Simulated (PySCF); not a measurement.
**Finite-field polarisability of P⁺ (phosphorus, charge +1)**

[Ne] 3s2 3p2, high-spin 3P determinant. Calculation: PySCF 2.14, in dyall-acv3z (19s12p6d4f, 113 functions); no relativity, point nucleus. Frozen: [Ne]. Energy changes in a uniform field (μhartree):

```
axis  F (au)        HF       MP2      CCSD   CCSD(T)
   x  0.0038  -101.755   -97.910   -97.570   -97.526
   x  0.0076  -407.067  -391.704  -390.336  -390.162
   y  0.0037  -100.323   -97.596   -96.557   -96.484
   y  0.0074  -401.435  -390.534  -386.376  -386.087
```

By symmetry the remaining axis equals y.

Question: Derive α along x at CCSD(T) from the two fields.

Answer: With ΔE = −αF²/2 − γF⁴/24, α = −(16 ΔE(F) − ΔE(2F))/(6F²) = 13.51 bohr³.

Question: And the mean polarisability at each level?

Answer: The components xx, yy, zz at CCSD(T) are 13.51, 14.09, 14.09, the third axis being equal by symmetry to one of the two computed. Means: HF 14.47, MP2 14.02, CCSD 13.91, CCSD(T) 13.90 bohr³.
